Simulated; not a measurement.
Reactions of CH₄GeS (`[CH2]1[S][GeH2]1`).

Program: an electronic-structure code. Geometries: PBE0-D4/def2-TZVP. ΔE: electronic, gas phase. CBS: MP2 limit from def2 TZ/QZ plus the TZ coupled-cluster correction, frozen cores. This one scheme is used for every species, atoms too. No spin–orbit coupling; open shells (•) take unrestricted orbitals. Spin–orbit coupling would lower the free atoms: a little for C, S; clearly for Ge. Bonds to Ge are less sure, by a few kJ/mol each and by 10 to 20 or more in all where they break to atoms, as the def2 sets lack core-valence functions. Scalar relativity is left out up to krypton.

**Question.** Order these by ΔE at CCSD(T)/CBS, lowest first. (An estimate is asked.)
A. `[CH2]1[S][GeH2]1` → `S=[CH][GeH3]`
B. `[CH2]1[S][GeH2]1` → `C[S][GeH]`
C. `[CH2]1[S][GeH2]1` → C• + Ge• + 4 H• + S•
D. `[CH2]1[S][GeH2]1` + `BC(F)([SiH3])[SiH3]` → `[SiH3][GeH]1[CH2][S]1` + `BC(F)[SiH3]`

**Answer.** B (-42.1 kJ/mol), D (-21.7 kJ/mol), A (+78.4 kJ/mol), C (+2198.9 kJ/mol).

Largest T1 diagnostic: 0.015, for `C[S][GeH]`.

Wall times of runs on species here (7 to 13 atoms): PBE0-D4/def2-TZVP relaxation (6 runs), 12 to 96 s each; PBE0-D4/def2-TZVP vibrational analysis (4 runs), 36 s to 2.2 min each. They ran on 2 to 4 threads of various AMD EPYC and Arm Neoverse processors. The hosts were shared, so the times are rough. The program was a development build.
